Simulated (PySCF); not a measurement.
Isomers of C5H10Cl2OSi2, mass 211.965 u with the commonest isotopes. Theory: PBE0/pcSseg-1 in PySCF (dipole) on a GFN2-xTB geometry, gas phase. One conformer each, none proved a minimum here; rigid rotors.

Task: Order these by radius of gyration √(Σ m r²/M), largest first.
A. `[OH:1][CH2:2][CH2:3][C:4]1=[C:5]([CH:6]([Cl:7])[Cl:8])[SiH2:9][SiH2:10]1` with H–O1–C2–C3 173°, O1–C2–C3–C4 -55°, C2–C3–C4–C5 -153°, C4–C5–C6–Cl7 65°
B. `[CH:1]#[C:2][C@@H:3]([Cl:4])[Si@@H:5]([O:6][CH3:7])[SiH2:8][CH2:9][Cl:10]` with C2–C3–Si5–O6 -51°, C3–Si5–O6–C7 -52°, C3–Si5–Si8–C9 -65°, Si5–Si8–C9–Cl10 176°
C. `[CH:1]#[C:2][C@@H:3]([Cl:4])[SiH2:5][Si@H:6]([CH2:7][Cl:8])[O:9][CH3:10]` with C2–C3–Si5–Si6 -56°, C3–Si5–Si6–C7 -58°, Si5–Si6–C7–Cl8 -175°, Si5–Si6–O9–C10 180°

Result: B (2.838 Å), C (2.718 Å), A (2.527 Å).

Task: Order these by rotational constant C, smallest first.
A. `[CH:1]#[C:2][C@@H:3]([Cl:4])[SiH2:5][Si@H:6]([CH2:7][Cl:8])[O:9][CH3:10]` with C2–C3–Si5–Si6 -56°, C3–Si5–Si6–C7 -58°, Si5–Si6–C7–Cl8 -175°, Si5–Si6–O9–C10 180°
B. `[OH:1][CH2:2][CH2:3][C:4]1=[C:5]([CH:6]([Cl:7])[Cl:8])[SiH2:9][SiH2:10]1` with H–O1–C2–C3 173°, O1–C2–C3–C4 -55°, C2–C3–C4–C5 -153°, C4–C5–C6–Cl7 65°
C. `[CH:1]#[C:2][C@@H:3]([Cl:4])[Si@@H:5]([O:6][CH3:7])[SiH2:8][CH2:9][Cl:10]` with C2–C3–Si5–O6 -51°, C3–Si5–O6–C7 -52°, C3–Si5–Si8–C9 -65°, Si5–Si8–C9–Cl10 176°

Result: C (325.0 MHz), A (361.2 MHz), B (423.9 MHz).

Task: Order these by rotational constant B, smallest first.
A. `[CH:1]#[C:2][C@@H:3]([Cl:4])[SiH2:5][Si@H:6]([CH2:7][Cl:8])[O:9][CH3:10]` with C2–C3–Si5–Si6 -56°, C3–Si5–Si6–C7 -58°, Si5–Si6–C7–Cl8 -175°, Si5–Si6–O9–C10 180°
B. `[OH:1][CH2:2][CH2:3][C:4]1=[C:5]([CH:6]([Cl:7])[Cl:8])[SiH2:9][SiH2:10]1` with H–O1–C2–C3 173°, O1–C2–C3–C4 -55°, C2–C3–C4–C5 -153°, C4–C5–C6–Cl7 65°
C. `[CH:1]#[C:2][C@@H:3]([Cl:4])[Si@@H:5]([O:6][CH3:7])[SiH2:8][CH2:9][Cl:10]` with C2–C3–Si5–O6 -51°, C3–Si5–O6–C7 -52°, C3–Si5–Si8–C9 -65°, Si5–Si8–C9–Cl10 176°

Result: C (352.8 MHz), A (418.9 MHz), B (531.8 MHz).

| SMILES | point group | Ia (u·Å²) | Ib (u·Å²) | Ic (u·Å²) | κ | μa (D) | μb (D) | μc (D) |
| --- | --- | --- | --- | --- | --- | --- | --- | --- |
| C#C[C@@H](Cl)[Si@@H](OC)[SiH2]CCl | C1 | 425.57 | 1432.59 | 1555.18 | -0.94 | 1.48 | 0.32 | 0.83 |
| C#C[C@@H](Cl)[SiH2][Si@H](CCl)OC | C1 | 525.90 | 1206.33 | 1398.99 | -0.81 | 0.23 | 1.76 | 0.45 |
| OCCC1=C(C(Cl)Cl)[SiH2][SiH2]1 | C1 | 565.13 | 950.36 | 1192.26 | -0.54 | 2.81 | 1.13 | 0.96 |

Run times: 3 timed runs behind this (PBE0/pcSseg-1 NMR shielding; inputs of 20 atoms) took 2 to 2.1 min of wall time each, on one thread of Arm Neoverse N1. The hosts were shared with other jobs.
